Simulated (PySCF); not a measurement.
Isomers of C7H14NP, one GFN2-xTB conformer each. Single-point energies are computed at PBE0/pcSseg-1 (PySCF, gas phase, no added dispersion term), electronic only.

**Question.** Rank them by PBE0/pcSseg-1 energy, lowest first (kcal/mol).
A. `[CH3:1][C:2]([CH3:3])([CH3:4])[PH:5][CH2:6][CH2:7][C:8]#[N:9]` with C2–P5–C6–C7 173°, P5–C6–C7–C8 178°
B. `[CH3:1]/[CH:2]=[CH:3]\[P@:4]1(=[NH:5])[CH2:6][C@H:7]([CH3:8])[CH2:9]1` with C2–C3–P4–N5 84°, C3–P4–C6–C7 -121°, P4–C6–C7–C8 139°, C6–C7–C9–P4 -17°, C3–P4–C9–C7 121°
C. `[CH2:1]=[CH:2][CH2:3][P@@:4]([CH3:5])(=[NH:6])[C:7](=[CH2:8])[CH3:9]` with C1–C2–C3–P4 103°, C2–C3–P4–C5 51°, C3–P4–C7–C8 -93°
D. `[CH3:1][CH2:2][CH2:3][P:4]([CH2:5][CH3:6])[CH2:7][C:8]#[N:9]` with C1–C2–C3–P4 62°, C2–C3–P4–C5 173°, C3–P4–C5–C6 80°, C3–P4–C7–C8 48°
E. `CN=[P@]12CC[C@H](CC1)C2`
F. `[CH3:1][C:2]([CH3:3])=[P:4][N:5]1[CH2:6][CH2:7][CH2:8][CH2:9]1` with C2–P4–N5–C6 -159°, P4–N5–C6–C7 -93°, N5–C6–C7–C8 -31°, C6–C7–C8–C9 11°, C7–C8–C9–N5 13°
G. `[CH3:1][P:2]([CH3:3])(=[NH:4])[C:5]1=[CH:6][CH2:7][CH2:8][CH2:9]1` with C1–P2–C5–C6 137°, C5–C6–C7–C8 -13°, C6–C7–C8–C9 21°, C7–C8–C9–C5 -21°, P2–C5–C9–C8 -167°
H. `[CH3:1][CH2:2][CH2:3][CH2:4][P:5]([CH3:6])[CH2:7][C:8]#[N:9]` with C1–C2–C3–C4 179°, C2–C3–C4–P5 -175°, C3–C4–P5–C6 -79°, C4–P5–C7–C8 168°
I. `[CH3:1][CH2:2][N:3]([CH3:4])[P:5]1[CH2:6][CH:7]=[CH:8][CH2:9]1` with C1–C2–N3–C4 -175°, C2–N3–P5–C6 -157°, N3–P5–C6–C7 -95°, P5–C6–C7–C8 -8°, C7–C8–C9–P5 8°, N3–P5–C9–C8 89°
J. `[CH3:1][CH:2]([CH3:3])[CH2:4][PH:5][CH2:6][CH2:7][C:8]#[N:9]` with C1–C2–C4–P5 -65°, C2–C4–P5–C6 -169°, C4–P5–C6–C7 168°, P5–C6–C7–C8 178°

**Answer.** H (0.0), D (0.5), J (4.9), A (5.1), E (7.0), G (7.6), I (9.3), F (10.3), B (30.5), C (32.3).

As drawn, the lowest has a C≡N group, which the highest lacks; the highest has an N–H bond and a C=C bond outside aromatic rings, which the lowest lacks. Neighbours under 2.5 kcal/mol apart (CCCCP(C)CC#N and CCCP(CC)CC#N; CC(C)CPCCC#N and CC(C)(C)PCCC#N; CC(C)(C)PCCC#N and CN=[P@]12CC[C@H](CC1)C2; CN=[P@]12CC[C@H](CC1)C2 and CP(C)(=N)C1=CCCC1; others) can change places with a better method, another conformer or zero-point energy. GFN2-xTB itself gives, in the same order: 29.3, 29.3, 30.2, 31.1, 0.0, 16.5, 11.5, 7.6, 33.1, 46.8. GFN2-xTB puts CN=[P@]12CC[C@H](CC1)C2 lowest instead; measured from each level's own lowest isomer, the values differ by up to 29.3 kcal/mol (CCCCP(C)CC#N: 29.3 against 0.0).

**Question.** Which frontier levels, dipoles and rotational constants go with these structures?

**Answer.** 
| SMILES | HOMO (eV, PBE0/pcSseg-1) | LUMO (eV) | dipole (D) | A, B, C (MHz) |
| --- | --- | --- | --- | --- |
| CCCCP(C)CC#N | -7.16 | 0.45 | 4.92 | 4645, 480.0, 457.9 |
| CCCP(CC)CC#N | -7.05 | 0.25 | 2.72 | 1383, 1106, 758.4 |
| CC(C)CPCCC#N | -7.24 | 0.15 | 4.05 | 4334, 437.9, 412.3 |
| CC(C)(C)PCCC#N | -7.19 | 0.24 | 4.07 | 3087, 575.1, 548.4 |
| CN=[P@]12CC[C@H](CC1)C2 | -5.71 | 0.92 | 3.18 | 2656, 1109, 999.5 |
| CP(C)(=N)C1=CCCC1 | -6.08 | -0.06 | 3.64 | 2460, 904.8, 822.0 |
| CCN(C)P1CC=CC1 | -6.23 | 0.53 | 1.22 | 2646, 966.2, 905.4 |
| CC(C)=PN1CCCC1 | -5.73 | -0.85 | 1.32 | 3067, 823.5, 749.0 |
| C/C=C\[P@]1(=N)C[C@H](C)C1 | -6.09 | -0.44 | 3.55 | 2211, 937.1, 819.4 |
| C=CC[P@@](C)(=N)C(=C)C | -6.20 | -0.33 | 3.40 | 1506, 1239, 1001 |

Time and hardware: 10 timed runs behind this (PBE0/pcSseg-1 NMR shielding; inputs of 23 atoms) needed 42 s to 2.5 min of wall time each (median 53 s), on one thread of various Arm Neoverse and Intel Xeon processors (where recorded). Some hosts were shared with other jobs, which can slow a run.
